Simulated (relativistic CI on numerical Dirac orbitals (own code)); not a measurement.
## Pu⁵⁺: 6p photoemission

Computed with this model: Dirac-Coulomb-Breit CI, KLI orbitals optimised for each configuration, QED by a radiative potential, valence Slater integrals scaled by 0.9, multiplet model of photoemission in the sudden approximation; configurations [Rn] 5f3 → [Xe] 4f14 5d10 5f3 6s2 6p5; 300 K; Lorentzian 1.12 eV and Gaussian 0.5 eV FWHM. Energies are those of the free ion, without screening or charge transfer. The energies are binding energies and can lie tens of eV above those of solids. S is read from ⟨S²⟩ = S(S + 1).

Computed curve for free ion, scaled to 100 at the maximum (points under 2 are left out and the grid is thinned):

| Energy (eV) | Intensity |
| --- | --- |
| 71.2 | 2.1 |
| 71.6 | 2.4 |
| 72.0 | 2.9 |
| 72.2 | 3.2 |
| 72.6 | 3.9 |
| 73.0 | 4.9 |
| 73.4 | 6.3 |
| 73.8 | 8.6 |
| 74.2 | 12.4 |
| 74.4 | 15.3 |
| 74.8 | 25.4 |
| 75.2 | 44.6 |
| 75.6 | 69.0 |
| 76.0 | 85.2 |
| 76.4 | 96.5 |
| 76.6 | 100.0 |
| 77.0 | 90.9 |
| 77.4 | 64.1 |
| 77.8 | 39.7 |
| 78.2 | 26.2 |
| 78.6 | 19.8 |
| 78.8 | 17.9 |
| 79.2 | 15.5 |
| 79.6 | 13.4 |
| 80.0 | 10.6 |
| 80.4 | 8.1 |
| 80.8 | 6.3 |
| 81.0 | 5.6 |
| 81.4 | 4.4 |
| 81.8 | 3.5 |
| 82.2 | 2.9 |
| 82.6 | 2.5 |
| 83.0 | 2.2 |
| 83.2 | 2.1 |
| 85.6 | 2.1 |
| 86.0 | 2.3 |
| 86.4 | 2.6 |
| 86.8 | 3.1 |
| 87.2 | 3.9 |
| 87.4 | 4.5 |
| 87.8 | 6.3 |
| 88.2 | 9.6 |
| 88.6 | 16.6 |
| 89.0 | 30.6 |
| 89.4 | 45.0 |
| 89.6 | 44.9 |
| 90.0 | 32.4 |
| 90.4 | 23.9 |
| 90.8 | 25.8 |
| 91.2 | 30.0 |
| 91.6 | 27.2 |
| 91.8 | 25.4 |
| 92.2 | 22.9 |
| 92.6 | 17.3 |
| 93.0 | 10.8 |
| 93.4 | 6.6 |
| 93.8 | 4.4 |
| 94.0 | 3.7 |
| 94.4 | 2.8 |
| 94.8 | 2.2 |

The ground state has S = 1.38, and the centroid lies at 81.25 eV.
